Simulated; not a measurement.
Values are calculated unless marked as measured or tabulated.
Es81+, 18 electrons, occupied as [Ar] (the NIST ground configuration).

Level of theory: scalar-relativistic Kohn-Sham, LB94 model potential, spin-polarised, spherical densities, finite nucleus; Fermi nuclear charge, rms radius 5.85 fm (estimated from 0.836 A^(1/3) + 0.57 fm) (a radial shooting solver on a logarithmic mesh with Libxc functionals).

Energy parts (eV):
part                   energy
kinetic             881479.71
electron-nucleus  -1622001.84
Hartree              58787.66
(The LB94 potential has no energy functional, so no total or exchange-correlation energy is given.)

Orbitals (lengths in bohr, moments of r in powers of bohr):
| orbital | occ. | eigenvalue (eV) | <r^2> |
|---|---|---|---|
| 1s | 2 | -146888.5 | 0.0002107 |
| 2s | 2 | -34179.03 | 0.003070 |
| 2p | 6 | -29026.08 | 0.002845 |
| 3s | 2 | -13408.84 | 0.01805 |
| 3p | 6 | -11948.25 | 0.01928 |

The highest occupied level is 3p at -11948.3 eV. The electron density at the nucleus is 1.251e+07 e/bohr^3 (large components only). The density falls to 0.001 e/bohr^3 at r = 0.43 bohr. For comparison, the ionisation energy in NIST's Atomic Spectra Database is 11570 eV (theoretical). In exact Kohn-Sham theory the highest level is minus the ionisation energy, but local and semilocal functionals leave it too shallow, through self-interaction and a potential that decays too fast; potentials with the right tail come closer. Summed over all electrons, <r^2> = 0.1754 bohr^2, which gives a Langevin (diamagnetic) susceptibility term of -0.139 x 10^-6 cm^3/mol.

Beside tabulated values, note that scalar-relativistic runs lack spin-orbit coupling.

Timing: the run behind this needed 0.16 s on one thread (processor not recorded).
